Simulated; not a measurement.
The cluster TaC8⁺, relaxed as a singlet with RKS PBE-D4/def2-SVP, starting from the GFN2-xTB geometry. Force threshold 0.02 eV/Å.

In the def2 sets Ta takes a core potential; there is no spin–orbit coupling. The restricted singlet is unstable towards broken spin symmetry in Hartree–Fock (as tested in another run); at PBE-D4/def2-SVP this wasn't settled. An occupied level lies above an empty one. Another isomer (singlet) lies 0.10 eV lower at PBE0-D4/def2-TZVP; other spin states weren't run for this one.

Start:

| atom | x (Å) | y (Å) | z (Å) |
| --- | --- | --- | --- |
| Ta1 | 0.414 | -2.376 | 0.241 |
| C2 | -0.180 | 0.870 | -1.743 |
| C3 | -0.308 | 1.868 | 0.475 |
| C4 | 0.247 | -1.627 | -1.733 |
| C5 | -0.309 | 1.734 | -0.843 |
| C6 | 0.035 | -0.419 | -1.988 |
| C7 | 0.035 | -0.009 | 2.034 |
| C8 | -0.177 | 1.203 | 1.531 |
| C9 | 0.243 | -1.244 | 2.026 |

| step | energy (eV) | largest force component (eV/Å) | SCF passes |
| --- | --- | --- | --- |
| 1 | -9813.1883 | 3.697 | 53 |
| 2 | -9813.5179 | 1.052 | 38 |
| 3 | -9813.5867 | 0.550 | 33 |
| 4 | -9813.5991 | 0.239 | 33 |
| 5 (rejected) | -9813.5984 | 0.486 | 34 |
| 6 | -9813.6131 | 0.122 | 32 |
| 7 | -9813.6177 | 0.057 | 26 |
| 8 | -9813.6178 | 0.013 | 29 |

Force components are those of the run's own axes.

End:

```xyz
9

Ta    0.4384   -2.5126    0.2557
C    -0.1849    0.9089   -1.7803
C    -0.3175    1.9178    0.4679
C     0.2495   -1.6347   -1.5256
C    -0.3170    1.7827   -0.8444
C     0.0344   -0.3992   -1.8438
C     0.0337   -0.0189    1.8871
C    -0.1855    1.2492    1.5600
C     0.2488   -1.2931    1.8234
```

By distances, no bond broke or formed. The bond that changes most is Ta1–C9, from 2.12 to 2.00 Å (atoms count from 1).

No frequencies were taken in this run, so the end may be a saddle point.

It took 14 s on 4 threads of Arm Neoverse V1 on a shared host.
